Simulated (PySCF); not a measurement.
Finite-field polarisability of Po(2+) (polonium, charge +2)

[Xe] 4f14 5d10 6s2 6p2, high-spin 3P determinant. Computed with PySCF 2.14 in aug-cc-pVTZ-PP with one added diffuse shell each of d, f type with ECP60MDF (6s5p5d3f, 67 functions), with scalar relativity through the core potential. Frozen: 5s2 5p6 5d10. Energy changes in a uniform field (μhartree):

| axis | F (au) | HF | MP2 | CCSD | CCSD(T) |
| --- | --- | --- | --- | --- | --- |
| x | 0.0036 | -102.271 | -102.131 | -102.215 | -102.233 |
| x | 0.0072 | -409.135 | -408.578 | -408.909 | -408.982 |
| y | 0.0034 | -99.759 | -99.889 | -100.070 | -100.102 |
| y | 0.0068 | -399.143 | -399.667 | -400.385 | -400.514 |

By symmetry the remaining axis equals y.

Task: Derive α along x at CCSD(T) from the two fields.

Result: With ΔE = −αF²/2 − γF⁴/24, α = −(16 ΔE(F) − ΔE(2F))/(6F²) = 15.78 bohr³.

Task: And the mean polarisability at each level?

Result: The components xx, yy, zz at CCSD(T) are 15.78, 17.32, 17.32, the third axis being equal by symmetry to one of the two computed. Means: HF 16.77, MP2 16.77, CCSD 16.80, CCSD(T) 16.80 bohr³.

Spin-orbit coupling is strong in this species (close to jj coupling), so the high-spin LS determinant is a model state, not a physical level.
